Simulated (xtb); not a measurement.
xtb input:

```bash
xtb mol.xyz --gfn 2 --ohess tight --chrg -1 --uhf 0
```
mol.xyz:
```
10

C     -1.40322736    -0.04869985     0.28827089
C     -0.29392607     0.21357428    -0.64977672
C      1.05281399    -0.23527014    -0.03422871
O      1.21813680    -0.73759588     1.05793716
O      2.08587644     0.02431239    -0.87048054
H     -1.30741033     0.46617820     1.21008913
H     -1.50965789    -1.09505477     0.47853016
H     -2.34611623     0.29995587    -0.13913601
H     -0.19135816     1.29891320    -0.80757683
H      2.81573164    -0.29625981    -0.41882105
```

Task: Predict the final energy.

Result: -17.28570 Eh (GFN2-xTB).

It need not be the lowest isomer of its formula. Whether it binds its extra electron was not tested at this geometry.
